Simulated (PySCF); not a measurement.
Several species in one continuum solvent.

Computed with PySCF at wB97X-D/pcSseg-2, non-relativistic, each on one gas-phase PBE0-D3(BJ)/def2-TZVP geometry that isn't relaxed in the solvent. The solvent is an IEF-PCM continuum (Bondi radii, 1.10 Å for H, scaled by 1.2). The model holds no explicit solvent molecules, cavitation or dispersion.

**Question.** Order them by E(solvent) − E(gas) in chloroform (ε = 4.711), most negative first (kJ/mol).
A. `[nH]1c2c(cccc2)cn1`
B. `c1ccn2ccnc2c1`
C. `[N:1]#[C:2][O:3][c:4]1[cH:5][cH:6][cH:7][cH:8][cH:9]1` with C2–O3–C4–C5 180°
D. 2-chloro-3-fluoropyridine (`Fc1cccnc1Cl`)
E. `[N:1]#[C:2][c:3]1[cH:4][cH:5][cH:6][c:7]([OH:8])[cH:9]1` with C6–C7–O8–H 180° (meta-cyanophenol)

**Answer.** E (-29.9), B (-22.8), A (-21.9), C (-19.4), D (-14.4).

```
          SMILES  charge  ΔE (kJ/mol)  polarisation term (kJ/mol)  HOMO shift (eV)  dipole gas (D)  dipole solvent (D)  atoms
  N#Cc1cccc(O)c1       0        -29.9                       -33.9            +0.20            3.66                4.48     14
   c1ccn2ccnc2c1       0        -22.8                       -26.8            -0.01            3.48                4.61     15
c1ccc2[nH]ncc2c1       0        -21.9                       -24.3            +0.03            1.78                2.28     15
    N#COc1ccccc1       0        -19.4                       -21.8            +0.16            4.61                5.46     14
     Fc1cccnc1Cl       0        -14.4                       -16.9            +0.06            3.44                4.37     11
```

The polarisation term is half the interaction of the solute with the induced surface charges.

wB97X-D is run here without its empirical dispersion term; that term would change no orbital, density or response property at a fixed geometry.

Timing: 10 timed runs behind this (wB97X-D/pcSseg-2 NMR shielding; inputs of 11 to 15 atoms) took 44 s to 3.6 min of wall time each (median 79 s), on 1 to 2 threads of various AMD EPYC and Intel Xeon processors. The hosts were shared with other jobs, which can slow a run.
